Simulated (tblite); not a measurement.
Compound: C₆H₁₀Cl₂OSi.
Atom-mapped SMILES: `[O:1]=[C:2](/[CH:3]=[CH:4]\[CH:5]([Cl:6])[Cl:7])[CH2:8][CH2:9][SiH3:10]` (hydrogens: H11 on C3; H12 on C4; H13 on C5; H14, H15 on C8; H16, H17 on C9; H18, H19, H20 on Si10)

The geometry is computed with GFN2-xTB (gas phase).

Q: List the bond lengths, angles and torsions at this level.

A: 
```tsv
bond	length (bohr)
O1=C2	2.293
C2–C3	2.791
C3=C4	2.522
C4–C5	2.802
C5–Cl6, C5–Cl7	3.374
C2–C8	2.839
C8–C9	2.875
C9–Si10	3.619
C3–H11	2.043
C4–H12	2.046
C5–H13	2.061
C8–H14, C8–H15	2.069
C9–H16, C9–H17	2.060
Si10–H18	2.787
Si10–H19, Si10–H20	2.758
```

Bonds in one row agree within 0.02 bohr and their mean is given. A selection of angles:
```tsv
angle	degrees
O1–C2–C3	123.5
O1–C2–C8	121.3
C3–C2–C8	115.1
C2–C3–C4	125.8
C3–C4–C5	125.3
C4–C5–Cl6	108.8
Cl6–C5–Cl7	109.4
C2–C8–C9	111.3
C8–C9–Si10	113.2
```

Torsions: O1–C2–C3–C4 -18° (synperiplanar); C2–C3–C4–C5 1° (synperiplanar); C3–C4–C5–Cl6 121° (anticlinal); O1–C2–C8–C9 20° (synperiplanar); C2–C8–C9–Si10 -46° (synclinal). The mirror-image conformer, all signs reversed, is as good.

Of the pairs four or more bonds apart, O1···Si10 is among the closest relative to their van der Waals radii: 2.59 Å, 72 % of the sum of Bondi's values. Si10 (SiH3 silicon) is distorted tetrahedral (angles from 104.4° to 114.9°). The C–C distances run from 1.334 Å (C3=C4, drawn double) to 1.521 Å (C8–C9, drawn single), a spread of 0.187 Å.

Point group: C1 (no symmetry element, even within 0.4 Å). Its GFN2-xTB frequencies are all real (lowest 18 cm⁻¹). One conformer, not necessarily the lowest. 3 starts were optimised and ended at 0.00, 1.66 and 2.17 kcal/mol (GFN2-xTB); the lowest of these is shown.

The run took 2.5 s of wall time on Arm Neoverse N1, one thread, no GPU, shared host with 64 logical CPUs at a one-minute load of 60. These figures are those of the optimisation.
